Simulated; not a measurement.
`CC(F)[TeH]` + HI → `CC(F)I` + H₂Te at 298.15 K and 1 bar (substitution at a C–Te bond).

Computed with an electronic-structure code on PBE0-D4/def2-TZVP structures; ΔE is electronic, products minus reactants. CCSD(T)/CBS is the MP2 limit (def2-TZVPP, def2-QZVPP) plus CCSD(T) − MP2 in def2-TZVPP, frozen cores. def2 core potentials past Kr. For I, Te outer-core shells are correlated without core-valence functions, which leaves a few kJ/mol of doubt a bond.

| species | CCSD(T)/CBS energy (Eh) | H − E (kJ/mol) | S (J/(mol·K)) |
| --- | --- | --- | --- |
| `CC(F)[TeH]` | -446.61300 | 186.1 | 334.5 |
| HI | -298.03592 | 22.7 | 206.5 |
| `CC(F)I` | -475.73937 | 167.3 | 312.8 |
| H₂Te | -268.91024 | 41.3 | 228.4 |

H − E and S are ideal-gas, rigid-rotor, harmonic terms from PBE0-D4/def2-TZVP, for one conformer and one mirror image of each species. 1 Eh = 2625.50 kJ/mol, R = 8.31446 J/(mol·K).

Q: By hand: ΔE, ΔH, ΔS and ΔG.

A: ΔE = (-475.73937) + (-268.91024) − (-446.61300) − (-298.03592) = -0.00069 Eh = -1.8 kJ/mol. Δ(H − E) = 167.3 + 41.3 − 186.1 − 22.7 = -0.2, so ΔH = -2.0 kJ/mol. ΔS = 312.8 + 228.4 − 334.5 − 206.5 = 0.2 J/(mol·K). ΔG = -2.0 − 298.15 × (0.2)/1000 = -2.1 kJ/mol.

Q: By hand: the equilibrium constant, and the temperature at which ΔG would vanish if ΔH and ΔS stayed fixed.

A: log₁₀ K = −ΔG/(RT ln 10) = 0.4. ΔH and −TΔS have one sign here, so there is no such temperature. One of them is within its doubt of zero, so this could turn.

The number of gas molecules stays the same, so ΔS is small and ΔH decides. The sign of ΔG lies within the doubt. A doubt of 5 kJ/mol in ΔE shifts log₁₀ K by 0.9 here. Other conformers and mirror images would add mixing entropy, several J/(mol·K) or more a flexible species. These are equilibria of isolated gas molecules and say nothing of rates. Largest T1 diagnostic: 0.011 (customary marks: 0.02 for closed shells, 0.045 for open ones).

Wall-clock times of runs on species here (2 to 9 atoms): PBE0-D4/def2-TZVPP single point (4 runs), 0.25 to 3.4 s each; PBE0-D4/def2-TZVP relaxation (4 runs), 1.4 to 33 s each; MP2/def2-QZVPP single point (2 runs), 18 to 22 s each; PBE0-D4/def2-TZVP vibrational analysis (4 runs), 1.5 s to 2.4 min each. They ran on 2 to 4 threads of virtual AMD Turin (where recorded). Some hosts were shared, so the times are rough. The program was a development build.
